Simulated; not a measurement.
A nudged elastic band was laid between two geometries of C3H5BS (10 atoms, charge 0, multiplicity 1).

Level of theory: RKS PBE-D4/def2-SVP.

```json
{
 "movable images": "5",
 "climbing image": "yes",
 "spring": "5.0 eV/Å²",
 "optimiser": "quadratic models (default)",
 "start path": "IDPP",
 "force threshold": "0.05 eV/Å",
 "iteration limit": "60",
 "end points": "relaxed"
}
```

Initial state:

```xyz
10
Properties=species:S:1:pos:R:3
B -0.784 1.606 -0.375
C 0.054 0.375 -0.112
C 0.108 -0.918 0.247
S -0.615 -2.381 0.734
C 1.429 -0.310 -0.056
H -1.993 1.540 -0.239
H -0.274 2.656 -0.718
H -1.909 -1.935 0.738
H 1.944 -0.592 -0.997
H 2.123 -0.091 0.781
```

Final state:

```xyz
10
Properties=species:S:1:pos:R:3
B -0.783 1.606 -0.375
C 0.054 0.376 -0.112
C 0.107 -0.918 0.247
S -0.615 -2.380 0.734
C 1.429 -0.310 -0.056
H -0.272 2.656 -0.719
H -1.994 1.540 -0.238
H -1.909 -1.935 0.739
H 1.944 -0.593 -0.997
H 2.122 -0.092 0.781
```

Problem. Which bonds break or form, and what moves?

Solution. No bond is made or broken. The dihedral H7–B1–C2–C5 goes from 0 to 180°. The two ends are copies of one structure, up to a mirror image or an exchange of like atoms.

Problem. What energy profile does the band end with?

Solution. It converged. The highest image is number 3 of 0 to 6, 6.6 kcal/mol above the ends, which have the same energy within 2 meV. A vibrational analysis at the climbing image gives one clearly imaginary mode, 235i cm⁻¹: a first-order saddle point.

```csv
image,path coordinate (Å),energy (kcal/mol),dihedral H7–B1–C2–C5 (°)
0,0.00,0.0,0
1,0.85,1.0,-22
2,1.69,4.1,-51
3,2.54,6.6,-87
4,3.40,4.1,-123
5,4.24,1.0,-157
6,5.08,0.0,180
```

Problem. What is the geometry of the highest image?

Solution. 
```xyz
10
Properties=species:S:1:pos:R:3:forces:R:3
B -0.660 1.588 -0.583 -0.01 -0.01 0.01
C -0.291 0.255 -0.006 -0.03 0.01 0.01
C 0.037 -0.914 0.502 0.02 0.01 -0.02
S -0.346 -2.292 1.477 0.00 0.00 0.01
C 1.132 -0.387 -0.332 0.01 0.00 0.00
H -1.175 1.660 -1.686 0.01 0.00 0.00
H -0.353 2.616 -0.003 0.01 0.00 0.00
H -1.587 -1.864 1.851 0.00 0.00 0.00
H 1.300 -0.784 -1.355 0.00 0.00 0.00
H 2.027 0.070 0.137 0.00 0.00 0.00
```

Problem. What are the harmonic wavenumbers there?

Solution. 235i, 53, 164, 271, 279, 391, 505, 705, 798, 885, 913, 934, 986, 998, 1044, 1153, 1218, 1441, 1864, 2491, 2574, 2595, 2968, 3053 cm⁻¹.

Run time: 100 s on 2 threads of Arm Neoverse V1 (shared host), peak memory 0.13 GiB.
